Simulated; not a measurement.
A nudged elastic band was laid between two geometries of ClGeH3 + H3P (9 atoms, charge 0, multiplicity 1).

Computed with RKS PBE0-D4/def2-SVP.

- movable images: 9
- climbing image: yes
- spring: 5.0 eV/Å²
- optimiser: quadratic models (default)
- start path: through a guess of the saddle point
- force threshold: 0.05 eV/Å
- iteration limit: 29
- end points: relaxed

First end point:

```xyz
9
Properties=species:S:1:pos:R:3
Ge -0.256 0.358 -0.184
H -0.410 0.305 1.341
H 1.192 0.100 -0.620
H -0.792 1.676 -0.760
Cl -1.476 -1.231 -1.013
P 1.407 -3.189 1.410
H 0.245 -2.971 0.607
H 2.250 -2.440 0.530
H 1.142 -2.058 2.243
```

Last end point:

```xyz
9
Properties=species:S:1:pos:R:3
Ge 0.058 -0.675 -0.338
H 0.677 0.841 2.680
H 1.169 0.381 -0.450
H -1.196 -0.103 0.341
Cl -0.519 -1.189 -2.370
P 0.824 -2.535 0.808
H -0.269 -3.345 0.370
H 1.672 -2.941 -0.267
H 0.888 0.116 2.781
```

Task: Which bonds break or form, and what moves?

Result: Bonds broken: Ge1–H2, P6–H9. Bonds formed: Ge1–P6, H2–H9. ClGeH3 + H3P becomes ClGeH4P + H2.

Task: Give the energies along the band, and the barrier.

Result: The run converged. The highest image is number 4 of 0 to 10, 2.74 eV above the first end and 2.75 eV above the last; the last end lies 0.01 eV below the first. Neighbouring images differ by up to 2.2 eV, so the band resolves the path poorly. A vibrational analysis at the climbing image gives one clearly imaginary mode, 1398i cm⁻¹: a first-order saddle point. The orbitals stay closed-shell, which can raise the energy where a bond breaks towards radicals; this wasn't checked here.

```csv
image,path coordinate (Å),energy (eV),Ge1–H2 (Å),P6–H9 (Å),Ge1–P6 (Å)
0,0.00,0.00,1.53,1.43,4.23
1,1.33,0.01,1.53,1.43,4.39
2,2.66,0.03,1.53,1.43,4.46
3,3.99,0.57,1.54,1.43,3.65
4,5.32,2.74,1.75,1.68,2.76
5,5.73,1.79,1.96,1.92,2.56
6,6.15,0.73,2.23,2.13,2.39
7,6.56,0.25,2.52,2.38,2.34
8,6.97,0.06,2.81,2.67,2.32
9,7.38,0.00,3.12,2.98,2.32
10,7.79,-0.01,3.43,3.31,2.32
```

Task: What is the geometry of the highest image?

Result: 
```xyz
9
Properties=species:S:1:pos:R:3
Ge 0.120 -0.212 0.022
H 0.658 0.348 1.593
H 1.276 0.559 -0.618
H -1.297 0.242 0.375
Cl -0.405 -1.517 -1.752
P 0.917 -2.494 1.361
H -0.359 -2.893 0.879
H 1.599 -2.653 0.123
H 0.795 -0.831 1.572
```

The band took 29 iterations and about 40 core-minutes.

The run took 20 min on 2 threads of Intel(R) Xeon(R) Platinum 8175M CPU @ 2.50GHz (Skylake/Cascade Lake), on a shared host, peak memory 0.27 GiB.
